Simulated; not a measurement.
CH8GaNSi can be A, `C[SiH](N)[GaH2]`, or B, `[SiH3]C[NH][GaH2]`.

Program: an electronic-structure code. Geometries: PBE0-D4/def2-TZVP. ΔE: electronic, gas phase. CBS: MP2 limit from def2 TZ/QZ plus the TZ coupled-cluster correction, frozen cores. DFT in def2-TZVPP. B3LYP here is the variant with VWN-RPA as its local correlation; programs differ in this. For Ga outer-core shells are correlated without core-valence functions, which leaves a few kJ/mol of doubt a bond. Scalar relativity is left out up to krypton. One conformer a species, not always the lowest.

A:

```xyz
12

C     0.073    0.241    1.725
Si    0.465    0.112   -0.103
N    -0.096    1.550   -0.887
Ga   -0.570   -1.772   -1.202
H     0.433   -0.643    2.257
H     0.564    1.115    2.163
H    -1.001    0.335    1.895
H     1.954   -0.092   -0.193
H    -0.228    1.546   -1.885
H     0.238    2.451   -0.581
H    -0.733   -3.175   -0.501
H    -1.099   -1.669   -2.688
```

B:

```xyz
12

Si    1.4553    0.5602    1.0657
C     0.6513   -0.5229   -0.2569
N    -0.5040    0.1336   -0.8390
Ga   -2.2475   -0.3744   -0.7318
H     1.7771    1.8878    0.4713
H     2.7122   -0.0415    1.5943
H     0.5008    0.7661    2.1878
H     0.3363   -1.4618    0.2108
H     1.3927   -0.8034   -1.0180
H    -0.2720    0.9973   -1.3059
H    -3.2875    0.5679   -1.4119
H    -2.5146   -1.7088    0.0336
```

(1) Which is lower in electronic energy at CCSD(T)/CBS, and by how much? (Estimate.)

(2) Give E(B) − E(A) in kJ/mol with r2SCAN-D4, CCSD(T)/def2-TZVPP, PBE-D4, PBE0-D4, B3LYP-D4, HF/def2-TZVPP, ωB97M-V. (Best estimate.)

(3) Does the order hold for the free energy at 298.15 K (harmonic terms from PBE0-D4)? (An estimate is asked.)

Largest T1 diagnostic: 0.015.

Results:

(1) The calculation gave: A, by 89.1 kJ/mol.

(2) The program gave: r2SCAN-D4 93.4, CCSD(T)/def2-TZVPP 84.8, PBE-D4 91.6, PBE0-D4 97.0, B3LYP-D4 89.0, HF/def2-TZVPP 91.4, ωB97M-V 93.1. None reverses the order clearly.

(3) Computed: Yes: G(B) − G(A) = +85.0 kJ/mol, for one conformer each. Modes under 60 cm⁻¹, often nearly free rotors, make the harmonic entropy too high.

From r2SCAN to r2SCAN0 (25 % exact exchange), in def2-TZVPP and without D4, E(B) − E(A) moves by +4.2 kJ/mol. In def2-TZVPP, CCSD(T) changes the Hartree–Fock value by −6.6 kJ/mol (the triples alone add −2.6 kJ/mol) and MP2 changes it by −6.5 kJ/mol.

Wall-clock times of runs on species here (12 atoms): PBE-D4/def2-TZVPP single point (2 runs), 2.5 to 3.1 s each; r2SCAN-D4/def2-TZVPP single point (2 runs), 4.8 to 6.5 s each; B3LYP-D4/def2-TZVPP single point (2 runs), 4.9 to 6.5 s each; wB97M-V/def2-TZVPP single point (2 runs), 13 to 16 s each; PBE0-D4/def2-TZVP relaxation (2 runs), 39 to 64 s each; CCSD(T)/def2-TZVPP single point (2 runs), 3.2 to 3.9 min each. They ran on 4 threads of Arm Neoverse V1 or Arm Neoverse V2. The hosts were shared with other jobs. The program was a development build.
